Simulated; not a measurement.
Ideal-gas functions of FH5SSi2, SMILES `F[SiH2]S[SiH3]` at 600 K and 1 bar, from a frequency run at PBE0-D4/def2-TZVP.

Molar mass 112.28 g/mol, point group C1 (symmetry number 1), electronic degeneracy 1, moments of inertia 91.595, 246.849, 301.743 u Å². Harmonic wavenumbers (cm⁻¹, unscaled): 42, 62, 145, 252, 491, 528, 592, 625, 660, 742, 869, 885, 927, 941, 951, 952, 2229, 2246, 2251, 2252, 2265.

Use S(trans) = R[1.5 ln M + 2.5 ln T − 1.1517]; rotational temperatures θ = 24.2544 K / I; S(rot) = R[ln(√π/σ · √(T³/θAθBθC)) + 1.5]; for each mode x = 1.438777 ν̃/T, S = R[x/(eˣ − 1) − ln(1 − e⁻ˣ)] and H = RT x/(eˣ − 1); 1 cm⁻¹ = 0.0119627 kJ/mol; R = 8.31446 J/(mol·K).

Question: By hand: the entropy, in J/(mol·K).

Answer: Translation 182.3. Rotation: θ = 0.2648, 0.0983, 0.0804 K, giving 122.7. Vibration, mode by mode: 27.40, 24.17, 17.14, 12.63, 7.42, 6.89, 6.07, 5.69, 5.31, 4.54, 3.57, 3.46, 3.20, 3.11, 3.06, 3.05, 0.25, 0.24, 0.24, 0.24, 0.24, in all 137.9. Electronic 0.0. Sum 442.9 J/(mol·K).

Question: By hand: H − E and G − E in kJ/mol, counted from the electronic energy.

Answer: Zero-point energy ½ × 20907 × 0.0119627 = 125.1; thermal vibration 39.3; translation, rotation and pV give 4 RT = 20.0. H − E = 184.4 kJ/mol, and G − E = 184.4 − 600 × 442.9/1000 = -81.3 kJ/mol.

Vibration gives 31 % of the entropy, 68.7 J/(mol·K) of it from the modes under 150 cm⁻¹: soft modes count most, and the harmonic formula is weakest for them. The sum counts one conformer and one mirror image; others add a mixing term.

Wall-clock times of runs on this molecule (9 atoms): PBE0-D4/def2-TZVP relaxation, 2 min; PBE0-D4/def2-TZVP vibrational analysis, 8.5 min. They ran on 2 threads (processor not recorded). The program was a development build.
